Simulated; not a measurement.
`BCB(N)[SiH3]` → `BB(N)[SiH3]` + `[CH2]` (triplet) at 600 K and 1 bar (formal loss of a carbene).

Gas-phase electronic energies from the program, PBE0-D4/def2-TZVP geometries. CBS: MP2 limit from def2 TZ/QZ plus the TZ coupled-cluster correction, frozen cores. This one scheme is used for every species. Triplets are unrestricted, without spin–orbit coupling. One conformer a species, not always the lowest.

```json
{"species": "`BCB(N)[SiH3]`", "CCSD(T)/CBS energy (Eh)": "-436.86385", "H − E (kJ/mol)": "350.1", "S (J/(mol·K))": "485.9"}
{"species": "`BB(N)[SiH3]`", "CCSD(T)/CBS energy (Eh)": "-397.57337", "H − E (kJ/mol)": "263.6", "S (J/(mol·K))": "437.1"}
{"species": "`[CH2]` (triplet)", "CCSD(T)/CBS energy (Eh)": "-39.09499", "H − E (kJ/mol)": "66.5", "S (J/(mol·K))": "220.8"}
```

H − E and S are ideal-gas, rigid-rotor, harmonic terms from PBE0-D4/def2-TZVP, for one conformer and one mirror image of each species, with the whole ground term of open shells counted as degenerate. 1 Eh = 2625.50 kJ/mol, R = 8.31446 J/(mol·K).

Question: By hand: ΔE, ΔH, ΔS and ΔG.

Answer: ΔE = (-397.57337) + (-39.09499) − (-436.86385) = 0.19549 Eh = 513.3 kJ/mol. Δ(H − E) = 263.6 + 66.5 − 350.1 = -20.0, so ΔH = 493.3 kJ/mol. ΔS = 437.1 + 220.8 − 485.9 = 172.0 J/(mol·K). ΔG = 493.3 − 600 × (172.0)/1000 = 390.1 kJ/mol.

Question: By hand: the equilibrium constant, and the temperature at which ΔG would vanish if ΔH and ΔS stayed fixed.

Answer: log₁₀ K = −ΔG/(RT ln 10) = -34.0. ΔG = 0 at ΔH/ΔS = 2868 K, far beyond where these terms or the molecules hold.

The number of gas molecules changes by +1, which sets the sign of ΔS. A doubt of 5 kJ/mol in ΔE shifts log₁₀ K by 0.4 here. Other conformers and mirror images would add mixing entropy, several J/(mol·K) or more a flexible species. Modes under 60 cm⁻¹, often nearly free rotors, make the harmonic entropy too high. A triplet takes part, so the spin changes. These are equilibria of isolated gas molecules and say nothing of rates. Largest T1 diagnostic: 0.014 (customary marks: 0.02 for closed shells, 0.045 for open ones).

Wall-clock times of runs on species here (3 to 14 atoms): PBE0-D4/def2-TZVP relaxation (3 runs), 2.4 to 70 s each; PBE0-D4/def2-TZVP vibrational analysis (3 runs), 1.9 s to 2.3 min each. They ran on 2 to 4 threads of AMD EPYC 7R13 or Intel Xeon Platinum 8581C. The hosts were shared, and the program was a development build.
